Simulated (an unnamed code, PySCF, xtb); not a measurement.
Gas-phase reaction R1 → P1 + P2, each structure at its B3LYP-D3(BJ)/def2-TZVP stationary point, reached from a drawn start (curvature not checked).
R1, BrH5OSi (SMILES O.[SiH3]Br) (charge 0, multiplicity 1):
```xyz
8

Si    -0.028    -0.044     1.020
Br     0.076    -0.127     3.277
H      1.371    -0.024     0.562
H     -0.750     1.196     0.696
H     -0.743    -1.261     0.605
O     -0.233     0.062    -1.765
H      0.119     0.866    -2.163
H      0.188    -0.668    -2.232
```
P1: HBr (SMILES Br), charge 0, multiplicity 1.
P2, H4OSi (SMILES O[SiH3]) (charge 0, multiplicity 1):
```xyz
6

Si    -0.4001    -0.0218     0.0071
O      1.1832    -0.4962     0.0485
H     -0.4969     1.4486    -0.1732
H     -1.0885    -0.6984    -1.1148
H     -1.0627    -0.4039     1.2740
H      1.8650     0.1717    -0.0416
```

P less R. No zero-point or thermal terms; no spin–orbit coupling. One arrangement of each flexible species, with no search for the lowest. No counterpoise correction.

Run with the unnamed code with Gaussian orbitals; PySCF for the D3/D4 terms; xtb for the GFN methods. No computed number here is a measurement.

Task: Give the reaction energy at the level revPBE/def2-TZVPPD.

Result: 23 kJ/mol

Task: What is the computed reaction energy (PBE0-D3(BJ)/def2-TZVPPD)?

Result: 34 kJ/mol

Task: Estimate the reaction energy that GFN2-xTB returns for this input.

Result: 2 kJ/mol
